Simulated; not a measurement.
Q: The mean radii <r> (bohr) of the occupied orbitals of an atom or ion are listed with their occupations. Method: Dirac Kohn-Sham, PBEsol, spin-unpolarised, spherical densities, point nucleus; computed with a radial shooting solver on a logarithmic mesh with Libxc functionals.

| orbital | occ. | <r> |
|---|---|---|
| 1s1/2 | 2 | 0.01503 |
| 2s1/2 | 2 | 0.06251 |
| 2p1/2 | 2 | 0.05103 |
| 2p3/2 | 4 | 0.06046 |
| 3s1/2 | 2 | 0.1625 |
| 3p1/2 | 2 | 0.1533 |
| 3p3/2 | 4 | 0.1704 |
| 3d3/2 | 4 | 0.1475 |
| 3d5/2 | 6 | 0.1527 |
| 4s1/2 | 2 | 0.3556 |
| 4p1/2 | 2 | 0.3553 |
| 4p3/2 | 4 | 0.3902 |
| 4d3/2 | 4 | 0.3903 |
| 4d5/2 | 6 | 0.4011 |
| 4f5/2 | 6 | 0.3990 |
| 4f7/2 | 7 | 0.4046 |
| 5s1/2 | 2 | 0.7598 |
| 5p1/2 | 2 | 0.7987 |
| 5p3/2 | 4 | 0.8795 |
| 5d3/2 | 4 | 1.020 |
| 5d5/2 | 6 | 1.052 |
| 6s1/2 | 2 | 1.729 |
| 6p1/2 | 2 | 1.945 |
| 6p3/2 | 2 | 2.150 |

Name the element and its charge. Open shells, if any, fill j = l - 1/2 first.

A: Z = 86, radon, charge +3: Rn3+ in [Xe] 4f13 5d10 6s2 6p4. The 1s radius gives Z: for a bare nucleus <r> = (2 gamma + 1)/(2Z) with gamma = sqrt(1 - (Z/c)^2), 0.01487 bohr for Z = 86, and screening makes it slightly larger (0.01503 here). The occupations add up to 83, and the charge is Z minus that.

Time and hardware: the calculation behind this took 0.14 s on one thread (processor not recorded).
